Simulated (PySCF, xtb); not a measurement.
Ga2(mu-Cl)2(H)4 (Cl2Ga2H4), SMILES [GaH2][Cl].[GaH2][Cl] (of the two monomers; the molecule is their bridged dimer), neutral, multiplicity 1.

GFN2-xTB (xtb 6.7.1) at its own geometry gives an orbital gap of 7.27 eV and a dipole moment of 0.00 D.

The structure is a stationary point at B3LYP-D3(BJ)/def2-SVP. The isomer is the one that the SMILES or the coordinates give; other isomers of the formula were not compared.

Problem. What does PBE/def2-TZVP in PySCF give? (An estimate is asked for; the answer gives what the named calculation found.)

Solution. gap 5.37 eV (levels -7.18 and -1.81 eV), dipole 0.01 D.
